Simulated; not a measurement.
Fm10+, 90 electrons, occupied as [Rn] 5f4.

Calculated with a radial shooting solver on a logarithmic mesh with Libxc functionals: scalar-relativistic Kohn-Sham, BLYP, spin-polarised, spherical densities, finite nucleus; open shells are filled with parallel spins first (spin-orbit coupling, left out, can overturn this in heavy ions); Fermi nuclear charge, rms radius 5.89 fm (estimated from 0.836 A^(1/3) + 0.57 fm).

Energy parts (hartree):
part                       energy
total                 -34666.7367
kinetic                42365.9407
electron-nucleus      -88616.4327
Hartree                12127.7780
exchange-correlation    -544.0227

Orbitals (lengths in bohr, moments of r in powers of bohr; r(90%) holds 90 % of the orbital's charge):
[
 {"orbital": "1s down", "occ.": "1", "eigenvalue (hartree)": "-5246.190", "<r^2>": "0.0002050", "r(90%)": "0.0224", "<r>": "0.01200", "<1/r>": "143.7"},
 {"orbital": "1s up", "occ.": "1", "eigenvalue (hartree)": "-5246.190", "<r^2>": "0.0002050", "r(90%)": "0.0224", "<r>": "0.01200", "<1/r>": "143.7"},
 {"orbital": "2s up", "occ.": "1", "eigenvalue (hartree)": "-1019.400", "<r^2>": "0.003027", "r(90%)": "0.0790", "<r>": "0.05032", "<1/r>": "33.95"},
 {"orbital": "2s down", "occ.": "1", "eigenvalue (hartree)": "-1019.399", "<r^2>": "0.003027", "r(90%)": "0.0790", "<r>": "0.05032", "<1/r>": "33.95"},
 {"orbital": "2p up", "occ.": "3", "eigenvalue (hartree)": "-820.8803", "<r^2>": "0.002844", "r(90%)": "0.0789", "<r>": "0.04811", "<1/r>": "26.91"},
 {"orbital": "2p down", "occ.": "3", "eigenvalue (hartree)": "-820.8792", "<r^2>": "0.002844", "r(90%)": "0.0789", "<r>": "0.04811", "<1/r>": "26.91"},
 {"orbital": "3s up", "occ.": "1", "eigenvalue (hartree)": "-269.2977", "<r^2>": "0.01943", "r(90%)": "0.191", "<r>": "0.1301", "<1/r>": "12.40"},
 {"orbital": "3s down", "occ.": "1", "eigenvalue (hartree)": "-269.2673", "<r^2>": "0.01943", "r(90%)": "0.191", "<r>": "0.1301", "<1/r>": "12.40"},
 {"orbital": "3p up", "occ.": "3", "eigenvalue (hartree)": "-215.2220", "<r^2>": "0.02161", "r(90%)": "0.204", "<r>": "0.1364", "<1/r>": "10.45"},
 {"orbital": "3p down", "occ.": "3", "eigenvalue (hartree)": "-215.1896", "<r^2>": "0.02161", "r(90%)": "0.204", "<r>": "0.1364", "<1/r>": "10.46"},
 {"orbital": "3d up", "occ.": "5", "eigenvalue (hartree)": "-174.1652", "<r^2>": "0.01814", "r(90%)": "0.193", "<r>": "0.1247", "<1/r>": "9.593"},
 {"orbital": "3d down", "occ.": "5", "eigenvalue (hartree)": "-174.1395", "<r^2>": "0.01814", "r(90%)": "0.193", "<r>": "0.1246", "<1/r>": "9.593"},
 {"orbital": "4s up", "occ.": "1", "eigenvalue (hartree)": "-76.86699", "<r^2>": "0.08800", "r(90%)": "0.399", "<r>": "0.2793", "<1/r>": "5.440"},
 {"orbital": "4s down", "occ.": "1", "eigenvalue (hartree)": "-76.84795", "<r^2>": "0.08801", "r(90%)": "0.399", "<r>": "0.2793", "<1/r>": "5.439"},
 {"orbital": "4p up", "occ.": "3", "eigenvalue (hartree)": "-59.24830", "<r^2>": "0.1053", "r(90%)": "0.439", "<r>": "0.3046", "<1/r>": "4.670"},
 {"orbital": "4p down", "occ.": "3", "eigenvalue (hartree)": "-59.23235", "<r^2>": "0.1053", "r(90%)": "0.439", "<r>": "0.3046", "<1/r>": "4.669"},
 {"orbital": "4d up", "occ.": "5", "eigenvalue (hartree)": "-43.60669", "<r^2>": "0.1137", "r(90%)": "0.464", "<r>": "0.3146", "<1/r>": "4.212"},
 {"orbital": "4d down", "occ.": "5", "eigenvalue (hartree)": "-43.58855", "<r^2>": "0.1137", "r(90%)": "0.464", "<r>": "0.3146", "<1/r>": "4.212"},
 {"orbital": "4f up", "occ.": "7", "eigenvalue (hartree)": "-27.81324", "<r^2>": "0.1073", "r(90%)": "0.466", "<r>": "0.3041", "<1/r>": "3.876"},
 {"orbital": "4f down", "occ.": "7", "eigenvalue (hartree)": "-27.78424", "<r^2>": "0.1072", "r(90%)": "0.466", "<r>": "0.3040", "<1/r>": "3.876"},
 {"orbital": "5s up", "occ.": "1", "eigenvalue (hartree)": "-22.88296", "<r^2>": "0.3547", "r(90%)": "0.792", "<r>": "0.5636", "<1/r>": "2.532"},
 {"orbital": "5s down", "occ.": "1", "eigenvalue (hartree)": "-22.79060", "<r^2>": "0.3535", "r(90%)": "0.791", "<r>": "0.5626", "<1/r>": "2.538"},
 {"orbital": "5p up", "occ.": "3", "eigenvalue (hartree)": "-17.15876", "<r^2>": "0.4520", "r(90%)": "0.899", "<r>": "0.6352", "<1/r>": "2.165"},
 {"orbital": "5p down", "occ.": "3", "eigenvalue (hartree)": "-17.04445", "<r^2>": "0.4508", "r(90%)": "0.898", "<r>": "0.6343", "<1/r>": "2.170"},
 {"orbital": "5d up", "occ.": "5", "eigenvalue (hartree)": "-11.67668", "<r^2>": "0.5848", "r(90%)": "1.03", "<r>": "0.7196", "<1/r>": "1.852"},
 {"orbital": "5d down", "occ.": "5", "eigenvalue (hartree)": "-11.55034", "<r^2>": "0.5844", "r(90%)": "1.04", "<r>": "0.7191", "<1/r>": "1.855"},
 {"orbital": "6s up", "occ.": "1", "eigenvalue (hartree)": "-8.02538", "<r^2>": "1.395", "r(90%)": "1.56", "<r>": "1.122", "<1/r>": "1.205"},
 {"orbital": "6s down", "occ.": "1", "eigenvalue (hartree)": "-7.93435", "<r^2>": "1.409", "r(90%)": "1.57", "<r>": "1.127", "<1/r>": "1.196"},
 {"orbital": "5f up", "occ.": "4", "eigenvalue (hartree)": "-6.44818", "<r^2>": "0.8902", "r(90%)": "1.31", "<r>": "0.8798", "<1/r>": "1.463"},
 {"orbital": "5f down", "occ.": "0", "eigenvalue (hartree)": "-6.32535", "<r^2>": "0.9000", "r(90%)": "1.32", "<r>": "0.8838", "<1/r>": "1.458"},
 {"orbital": "6p up", "occ.": "3", "eigenvalue (hartree)": "-6.28090", "<r^2>": "1.878", "r(90%)": "1.82", "<r>": "1.301", "<1/r>": "1.016"},
 {"orbital": "6p down", "occ.": "3", "eigenvalue (hartree)": "-6.21635", "<r^2>": "1.901", "r(90%)": "1.83", "<r>": "1.309", "<1/r>": "1.007"}
]

The highest occupied level is 6p down at -169.16 eV. The configuration is held as typed, so some empty levels lie below it. The spin density at the nucleus is -20.56 e/bohr^3 (1s 0.07, 2s -4.39, 3s -29.75, 4s 27.20, 5s -94.00, 6s 80.31). Summed over all electrons, <r^2> = 30.78 bohr^2, which gives a Langevin (diamagnetic) susceptibility term of -24.4 x 10^-6 cm^3/mol.

The calculation behind this took 0.42 s of wall time on one thread (processor not recorded).
